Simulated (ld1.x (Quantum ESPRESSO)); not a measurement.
# iron: RRKJ pseudisation with LDA (PZ), scalar-relativistic reference atom.

Input for ld1.x (Quantum ESPRESSO) 7.5:

```
&input
   title='Fe', zed=26., rel=1, dft='PZ', iswitch=3,
   config='[Ar] 3d6 4s1 4p0',
   nld=3, rlderiv=1.50, eminld=-10.0, emaxld=5.0, deld=0.04
 /
 &inputp
   pseudotype=2, tm=.false., lloc=0,
   nlcc=.true., new_core_ps=.true., rcore=1.10,
   file_pseudopw='Fe.UPF', file_wfcaegen='ae.wfc', file_wfcncgen='nc.wfc', file_beta='beta', file_chi='chi'
 /
3
3P  2  1   6.00   0.00  1.35  1.35  0.0
3D  3  2   6.00   0.00  1.20  1.20  0.0
3S  1  0   2.00   0.00  1.30  1.30  0.0
 &test
   configts(1)='3s2 3p6 3d6 4s1 4p0'
 /
```

Command:

```bash
ld1.x < Fe.in > Fe.out
```

Output (shortened: banner, matrices, multipoles, cross overlaps and the repeated all-electron block are left out):

```
Program LD1 v.7.5
     --------------------------- All-electron run ----------------------------

     Fe
     scalar relativistic calculation

     atomic number is 26.00
     dft =PZ   lsd =0 sic =0 latt =0  beta=0.20 tr2=1.0E-14
     Exchange-correlation= PZ
                           (   1   1   0   0   0   0   0)
     mesh =1191 r(mesh) = 101.18024 a.u. xmin = -7.00 dx = 0.01250
     1 Ry =  13.60569312 eV, c = 137.03599908

     n l     nl                  e(Ry)          e(Ha)          e(eV)
     1 0     1S 1( 2.00)      -513.8993      -256.9496     -6991.9561
     2 0     2S 1( 2.00)       -60.7380       -30.3690      -826.3821
     2 1     2P 1( 6.00)       -51.9267       -25.9633      -706.4986
     3 0     3S 1( 2.00)        -7.5054        -3.7527      -102.1166
     3 1     3P 1( 6.00)        -5.0377        -2.5188       -68.5411
     3 2     3D 1( 6.00)        -1.1959        -0.5980       -16.2716
     4 0     4S 1( 1.00)        -0.9286        -0.4643       -12.6340
     4 1     4P 1( 0.00)        -0.5547        -0.2773        -7.5469

     final scf error:  4.8E-15 reached in  26 iterations

     Etot =   -2539.710356 Ry,   -1269.855178 Ha,  -34554.519721 eV

     Ekin =    2568.932686 Ry,    1284.466343 Ha,   34952.109785 eV
     Encl =   -6062.456900 Ry,   -3031.228450 Ha,  -82483.928154 eV
     Eh   =    1059.888068 Ry,     529.944034 Ha,   14420.511793 eV
     Exc  =    -106.074210 Ry,     -53.037105 Ha,   -1443.213145 eV

     normalization and overlap integrals

     s(1S/1S) =  1.000000  <r> =   0.0586  <r2> =    0.0046  r(max) =   0.0385
     s(2S/2S) =  1.000000  <r> =   0.2675  <r2> =    0.0845  r(max) =   0.2241
     s(2P/2P) =  1.000000  <r> =   0.2358  <r2> =    0.0684  r(max) =   0.1790
     s(3S/3S) =  1.000000  <r> =   0.8126  <r2> =    0.7631  r(max) =   0.6990
     s(3P/3P) =  1.000000  <r> =   0.8590  <r2> =    0.8718  r(max) =   0.7167
     s(3D/3D) =  1.000000  <r> =   1.1124  <r2> =    1.6390  r(max) =   0.7078
     s(4S/4S) =  1.000000  <r> =   2.6854  <r2> =    8.2462  r(max) =   2.2635
     s(4P/4P) =  1.000000  <r> =   3.3747  <r2> =   13.1180  r(max) =   2.7994

     ------------------------ End of All-electron run ------------------------

     --------------------- Generating NC pseudopotential ---------------------

      Generating local pot.: lloc=0, matching radius rcloc =   1.3000

      Computing core charge for nlcc:

       r > 1.11 : true rho core
      Core charge pseudized with two Bessel functions
      Integrated core pseudo-charge :   0.74

      Wfc   3P  rcut= 1.339  Estimated cut-off energy=      101.67 Ry
      This function has    0 nodes for 0 < r <    1.339

      Wfc   3D  rcut= 1.212  Estimated cut-off energy=      158.76 Ry
      This function has    0 nodes for 0 < r <    1.212

     ------------------- End of pseudopotential generation -------------------

     Computing logarithmic derivative in   1.50783
     Computing logarithmic derivative in   1.50783
     Computing the partial wave expansion
       no projector for channel:   0
     R is outside the sphere for l=    1 j= 0.00
     R is outside the sphere for l=    2 j= 0.00

     ---------------------- Testing the pseudopotential ----------------------

     Fe
     scalar relativistic calculation

     atomic number is 26.00   valence charge is 16.00
     dft =PZ   lsd =0 sic =0 latt =0  beta=0.20 tr2=1.0E-14
     mesh =1191 r(mesh) = 101.18024 xmin = -7.00 dx = 0.01250

     n l     nl             e AE (Ry)        e PS (Ry)    De AE-PS (Ry)
     1 0     3S   1( 2.00)       -7.50543       -7.50543       -0.00000
     2 1     3P   1( 6.00)       -5.03768       -5.03768        0.00000
     3 2     3D   1( 6.00)       -1.19594       -1.19594        0.00000
     2 0     4S   1( 1.00)       -0.92859       -1.00700        0.07841  !
     3 1     4P   1( 0.00)       -0.55469       -0.56824        0.01355  !

     eps = 4.5E-15  iter = 20

     Etot =   -2539.710356 Ry,   -1269.855178 Ha,  -34554.519721 eV
     Etotps =  -245.851506 Ry,    -122.925753 Ha,   -3344.980150 eV

     Ekin =     124.637646 Ry,      62.318823 Ha,    1695.781569 eV
     Encl =    -503.240395 Ry,    -251.620197 Ha,   -6846.934380 eV
     Ehrt =     200.262059 Ry,     100.131030 Ha,    2724.704120 eV
     Ecxc =     -24.650290 Ry,     -12.325145 Ha,    -335.384284 eV
     (Ecc =      -0.087530 Ry,      -0.043765 Ha,      -1.190911 eV)
     Epseu=     -42.860527 Ry,     -21.430263 Ha,    -583.147174 eV

     ---------------------- End of pseudopotential test ----------------------
```

The potential misses its own reference levels by up to 1.1 eV, so it is not fit for use. ld1.x takes every shell without a wave as core, so the model core holds the 4s electrons as well and exchange and correlation see them twice. This cancels in the reference configuration, but the file is broken for other ones, and its errors say nothing about a proper core correction.

Generation and configuration tests took about 1.4 s on one core of a shared server CPU.

Transferability test of the new file with ld1.x, input:

```
&input
   title='Fe', zed=26., rel=1, dft='PZ', iswitch=2,
   config='[Ar] 3d6 4s1 4p0'
 /
 &test
   file_pseudo='Fe.UPF', nconf=10,
   configts(1)='3s2 3p6 3d6 4s1 4p0',
   configts(2)='3s2 3p6 3d6 4s2 4p0',
   configts(3)='3s2 3p6 3d6 4s0 4p0',
   configts(4)='3s2 3p6 3d5 4s0 4p0',
   configts(5)='3s2 3p6 3d5 4s2 4p0',
   configts(6)='3s2 3p6 3d7 4s0 4p0',
   configts(7)='3s2 3p6 3d6 4s0 4p1',
   configts(8)='3s2 3p6 3d7 4s1 4p0',
   configts(9)='3s2 3p6 3d6 4s1 4p0', lsdts(9)=1,
   configts(10)='3s2 3p6 3d6 4s2 4p0', lsdts(10)=1
 /
```

```bash
ld1.x < Fe.test.in > Fe.test.out
```

Pseudopotential blocks of its output, shortened (energy terms left out):

```
     ---------------------- Testing the pseudopotential ----------------------

     n l     nl             e AE (Ry)        e PS (Ry)    De AE-PS (Ry)
     1 0     3S   1( 2.00)       -7.50543       -7.50543       -0.00000
     2 1     3P   1( 6.00)       -5.03768       -5.03768        0.00000
     3 2     3D   1( 6.00)       -1.19594       -1.19594        0.00000
     2 0     4S   1( 1.00)       -0.92859       -1.00700        0.07841  !
     3 1     4P   1( 0.00)       -0.55469       -0.56824        0.01355  !

     eps = 5.0E-15  iter = 18

     Etot =   -2539.710356 Ry,   -1269.855178 Ha,  -34554.519721 eV
     Etotps =  -245.851506 Ry,    -122.925753 Ha,   -3344.980149 eV

     ---------------------- End of pseudopotential test ----------------------

          ---------------------- Testing the pseudopotential ----------------------

     n l     nl             e AE (Ry)        e PS (Ry)    De AE-PS (Ry)
     1 0     3S   1( 2.00)       -6.87296       -6.82565       -0.04731  !
     2 1     3P   1( 6.00)       -4.40452       -4.35826       -0.04626  !
     3 2     3D   1( 6.00)       -0.56965       -0.52574       -0.04391  !
     2 0     4S   1( 2.00)       -0.40342       -0.43216        0.02874  !
     3 1     4P   1( 0.00)       -0.10550       -0.08701       -0.01849  !

     eps = 2.8E-15  iter = 16

     Etot =   -2540.370445 Ry,   -1270.185223 Ha,  -34563.500698 eV
     Etotps =  -246.563839 Ry,    -123.281920 Ha,   -3354.671930 eV
     dEtot_ae =      -0.660090 Ry
     dEtot_ps =      -0.712333 Ry,   Delta E=       0.052243 Ry

     ---------------------- End of pseudopotential test ----------------------

          ---------------------- Testing the pseudopotential ----------------------

     n l     nl             e AE (Ry)        e PS (Ry)    De AE-PS (Ry)
     1 0     3S   1( 2.00)       -8.23548       -8.29914        0.06366  !
     2 1     3P   1( 6.00)       -5.76799       -5.82947        0.06148  !
     3 2     3D   1( 6.00)       -1.91334       -1.97187        0.05853  !
     2 0     4S   1( 0.00)       -1.49677       -1.65478        0.15802  !
     3 1     4P   1( 0.00)       -1.05270       -1.13753        0.08483  !

     eps = 8.4E-15  iter = 13

     Etot =   -2538.498203 Ry,   -1269.249101 Ha,  -34538.027538 eV
     Etotps =  -244.525656 Ry,    -122.262828 Ha,   -3326.941034 eV
     dEtot_ae =       1.212153 Ry
     dEtot_ps =       1.325850 Ry,   Delta E=      -0.113697 Ry

     ---------------------- End of pseudopotential test ----------------------

          ---------------------- Testing the pseudopotential ----------------------

     n l     nl             e AE (Ry)        e PS (Ry)    De AE-PS (Ry)
     1 0     3S   1( 2.00)       -9.60696       -9.67800        0.07104  !
     2 1     3P   1( 6.00)       -7.12183       -7.18839        0.06656  !
     3 2     3D   1( 5.00)       -3.19807       -3.25993        0.06186  !
     2 0     4S   1( 0.00)       -2.30301       -2.53870        0.23569  !
     3 1     4P   1( 0.00)       -1.76774       -1.89978        0.13204  !

     eps = 3.6E-15  iter = 16

     Etot =   -2535.960388 Ry,   -1267.980194 Ha,  -34503.498805 eV
     Etotps =  -241.926366 Ry,    -120.963183 Ha,   -3291.575900 eV
     dEtot_ae =       3.749968 Ry
     dEtot_ps =       3.925140 Ry,   Delta E=      -0.175172 Ry

     ---------------------- End of pseudopotential test ----------------------

          ---------------------- Testing the pseudopotential ----------------------

     n l     nl             e AE (Ry)        e PS (Ry)    De AE-PS (Ry)
     1 0     3S   1( 2.00)       -7.98208       -7.91675       -0.06533  !
     2 1     3P   1( 6.00)       -5.49970       -5.43592       -0.06377  !
     3 2     3D   1( 5.00)       -1.60355       -1.54250       -0.06105  !
     2 0     4S   1( 2.00)       -1.05132       -1.12293        0.07161  !
     3 1     4P   1( 0.00)       -0.63847       -0.63491       -0.00355

     eps = 7.4E-15  iter = 16

     Etot =   -2539.306506 Ry,   -1269.653253 Ha,  -34549.025072 eV
     Etotps =  -245.550764 Ry,    -122.775382 Ha,   -3340.888340 eV
     dEtot_ae =       0.403849 Ry
     dEtot_ps =       0.300742 Ry,   Delta E=       0.103107 Ry

     ---------------------- End of pseudopotential test ----------------------

          ---------------------- Testing the pseudopotential ----------------------

     n l     nl             e AE (Ry)        e PS (Ry)    De AE-PS (Ry)
     1 0     3S   1( 2.00)       -7.11165       -7.15638        0.04473  !
     2 1     3P   1( 6.00)       -4.65524       -4.69857        0.04333  !
     3 2     3D   1( 7.00)       -0.86763       -0.90781        0.04018  !
     2 0     4S   1( 0.00)       -0.81037       -0.90222        0.09185  !
     3 1     4P   1( 0.00)       -0.46767       -0.50513        0.03746  !

     eps = 2.7E-15  iter = 26

     Etot =   -2539.866303 Ry,   -1269.933151 Ha,  -34556.641492 eV
     Etotps =  -245.944445 Ry,    -122.972222 Ha,   -3346.244642 eV
     dEtot_ae =      -0.155947 Ry
     dEtot_ps =      -0.092939 Ry,   Delta E=      -0.063009 Ry

     ---------------------- End of pseudopotential test ----------------------

          ---------------------- Testing the pseudopotential ----------------------

     n l     nl             e AE (Ry)        e PS (Ry)    De AE-PS (Ry)
     1 0     3S   1( 2.00)       -7.61343       -7.64209        0.02867  !
     2 1     3P   1( 6.00)       -5.14553       -5.17278        0.02725  !
     3 2     3D   1( 6.00)       -1.29869       -1.32289        0.02419  !
     2 0     4S   1( 0.00)       -0.99313       -1.08666        0.09353  !
     3 1     4P   1( 1.00)       -0.61148       -0.63030        0.01882  !

     eps = 4.3E-15  iter = 21

     Etot =   -2539.333036 Ry,   -1269.666518 Ha,  -34549.386018 eV
     Etotps =  -245.404188 Ry,    -122.702094 Ha,   -3338.894073 eV
     dEtot_ae =       0.377320 Ry
     dEtot_ps =       0.447318 Ry,   Delta E=      -0.069998 Ry

     ---------------------- End of pseudopotential test ----------------------

          ---------------------- Testing the pseudopotential ----------------------

     n l     nl             e AE (Ry)        e PS (Ry)    De AE-PS (Ry)
     1 0     3S   1( 2.00)       -6.54119       -6.53313       -0.00806  !
     2 1     3P   1( 6.00)       -4.08239       -4.07402       -0.00837  !
     3 2     3D   1( 7.00)       -0.29864       -0.28960       -0.00904  !
     2 0     4S   1( 1.00)       -0.32898       -0.36210        0.03312  !
     3 1     4P   1( 0.00)       -0.07088       -0.06135       -0.00953  !

     eps = 1.3E-16  iter = 19

     Etot =   -2540.431354 Ry,   -1270.215677 Ha,  -34564.329409 eV
     Etotps =  -246.569175 Ry,    -123.284587 Ha,   -3354.744526 eV
     dEtot_ae =      -0.720999 Ry
     dEtot_ps =      -0.717669 Ry,   Delta E=      -0.003330 Ry

     ---------------------- End of pseudopotential test ----------------------

          ---------------------- Testing the pseudopotential ----------------------

     n l     nl             e AE (Ry)        e PS (Ry)    De AE-PS (Ry)
     1 0     3S   1( 1.00)       -7.60517       -7.61905        0.01388  !
     2 1     3P   1( 3.00)       -5.13548       -5.15105        0.01558  !
     3 2     3D   1( 5.00)       -1.28842       -1.29690        0.00849  !
     2 0     4S   1( 1.00)       -0.97592       -1.05178        0.07587  !
     3 1     4P   1( 0.00)       -0.58845       -0.59721        0.00875  !
     1 0     3S   2( 1.00)       -7.30554       -7.26895       -0.03659  !
     2 1     3P   2( 3.00)       -4.84196       -4.80618       -0.03578  !
     3 2     3D   2( 1.00)       -1.01420       -0.99513       -0.01907  !
     2 0     4S   2( 0.00)       -0.82884       -0.92166        0.09282  !
     3 1     4P   2( 0.00)       -0.48068       -0.51526        0.03458  !

     eps = 7.1E-15  iter = 19

     Etot =   -2540.016654 Ry,   -1270.008327 Ha,  -34558.687121 eV
     Etotps =  -246.184965 Ry,    -123.092482 Ha,   -3349.517084 eV
     dEtot_ae =      -0.306298 Ry
     dEtot_ps =      -0.333459 Ry,   Delta E=       0.027160 Ry

     ---------------------- End of pseudopotential test ----------------------

          ---------------------- Testing the pseudopotential ----------------------

     n l     nl             e AE (Ry)        e PS (Ry)    De AE-PS (Ry)
     1 0     3S   1( 1.00)       -6.97799       -6.94285       -0.03514  !
     2 1     3P   1( 3.00)       -4.50726       -4.47625       -0.03101  !
     3 2     3D   1( 5.00)       -0.66212       -0.62703       -0.03509  !
     2 0     4S   1( 1.00)       -0.42649       -0.45804        0.03155  !
     3 1     4P   1( 0.00)       -0.11516       -0.09645       -0.01871  !
     1 0     3S   2( 1.00)       -6.68435       -6.60777       -0.07659  !
     2 1     3P   2( 3.00)       -4.22152       -4.14478       -0.07674  !
     3 2     3D   2( 1.00)       -0.41365       -0.35321       -0.06044  !
     2 0     4S   2( 1.00)       -0.37314       -0.39646        0.02331  !
     3 1     4P   2( 0.00)       -0.09551       -0.07755       -0.01796  !

     eps = 5.7E-15  iter = 22

     Etot =   -2540.619508 Ry,   -1270.309754 Ha,  -34566.889373 eV
     Etotps =  -246.839171 Ry,    -123.419586 Ha,   -3358.418014 eV
     dEtot_ae =      -0.909153 Ry
     dEtot_ps =      -0.987665 Ry,   Delta E=       0.078512 Ry

     ---------------------- End of pseudopotential test ----------------------
```
